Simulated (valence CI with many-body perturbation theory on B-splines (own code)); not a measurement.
Results of a calculation; reference values are marked as such.
# Basis-set convergence for Og LXXVIII

Level of theory: relativistic CI+MBPT: five valence electrons over a frozen Dirac-Fock core [Kr], radial functions for each j: 7 s, 7 p, 8 d, 6 f, 4 g, 1 h, with the one-electron correlation potential Σ1 (screened to all orders), the two-electron term Σ2, the three-electron term Σ3, Breit, model QED; selected single and double excitations, second order for the rest, scaled by the run's own slope (own B-spline code, finite nucleus).

The last digits are not significant, and no measured levels were compared; by estimate large intervals hold to a few tenths of a per cent, small ones and those within an open d or f shell to about a per cent. The list stops below the first excitations out of the core. Only levels of the ground parity were solved; by the run's estimate the other parity begins above the list, which can be wrong where configurations are misplaced. The start configuration was taken from a lighter ion of the sequence.

The reference run has the lowest level (4d3/2^4 4d5/2) J=5/2 and an ionisation energy of 6181.74 eV. Its largest variational space holds 19995 state functions.

Levels are named by their leading jj configuration (3d3/2^4 stands for four electrons in 3d with j = 3/2), which in mixed levels can hold well under half, so a name can repeat and another be missing. Letters in brackets count levels of one name in rising energy.

Changed runs:
A. basis 6 s, 6 p, 5 d, 5 f, 1 g
B. basis 5 s, 5 p, 4 d, 4 f

Excitation energies of the reference run in cm⁻¹, and shifts in cm⁻¹:

```tsv
Level	Reference	A	B
(4d3/2^3 4d5/2^2) J=5/2 [a]	1560000	-313	-807
(4d3/2^3 4d5/2^2) J=7/2 [a]	1625290	-154	+36
(4d3/2^3 4d5/2^2) J=11/2	1636370	-24	+77
(4d3/2^3 4d5/2^2) J=3/2 [a]	1638500	-146	-8.5
(4d3/2^3 4d5/2^2) J=9/2	1670770	-68	+572
(4d3/2^3 4d5/2^2) J=5/2 [b]	1696700	-20	+1009
(4d3/2^3 4d5/2^2) J=7/2 [b]	1719080	+11	+1045
(4d3/2^3 4d5/2^2) J=1/2	1731670	-27	+1280
(4d3/2^3 4d5/2^2) J=3/2 [b]	1840790	+145	+1866
Ionisation energy (eV)	6181.74	-0.08	-0.24
```

Timing: 3 timed runs behind this took 53 s to 1.7 min of wall time each, on one thread of Arm Neoverse N1. The hosts were shared with other jobs.
